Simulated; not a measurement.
Ionisation ladder of tin, from Sn44+ to Sn49+. Each ion is in the ground configuration listed by NIST, and IE = E(next ion) - E(this ion), with E = 0 for the bare nucleus. All-electron calculation, scalar-relativistic Kohn-Sham, LDA (Slater exchange, VWN5 correlation), spin-polarised, spherical densities, finite nucleus; open shells are filled with parallel spins first (spin-orbit coupling, left out, can overturn this in heavy ions); Fermi nuclear charge, rms radius 4.6519 fm. Program: a radial shooting solver on a logarithmic mesh with Libxc functionals.

species,configuration,E (hartree),"IE, Delta-SCF (eV)",-e(HOMO) (eV),HOMO,<r> HOMO (bohr),"IE, NIST (eV)",kind,error (eV)
Sn44+,[He] 2s2 2p2,-3706.76156,7397.9,7291.5,2p up,0.103,7531,semi-emp.,-133.1
Sn45+,[He] 2s2 2p1,-3434.89243,7610.8,7506.7,2p up,0.102,7790,theory,-179.2
Sn46+,[He] 2s2,-3155.20051,8103.1,8024.4,2s,0.118,8103,semi-emp.,+0.1
Sn47+,[He] 2s1,-2857.41819,8309.8,8231.0,2s up,0.118,8307.0,theory,+2.9
Sn48+,[He],-2552.03763,34279,33962,1s,0.0289,34257.1,theory,+21.5
Sn49+,1s1,-1292.32162,35166,34847,1s up,0.0287,35192.5,theory,-26.6

Reference values: NIST Atomic Spectra Database (exp. = measured, semi-emp. = semi-empirical, theory = theoretical value adopted there). The ionisation energy per charge of the ion left behind rises most, in proportion, at Sn48+ ([He]), from 173.12 to 699.56 eV. Open shells are spherical and high-spin; term and fine-structure splittings are not resolved. Spin-orbit splitting is averaged out at the scalar-relativistic level.

Cost: 6 timed runs behind this took 0.02 to 0.05 s of wall time each (median 0.03 s), on one thread (processor not recorded).
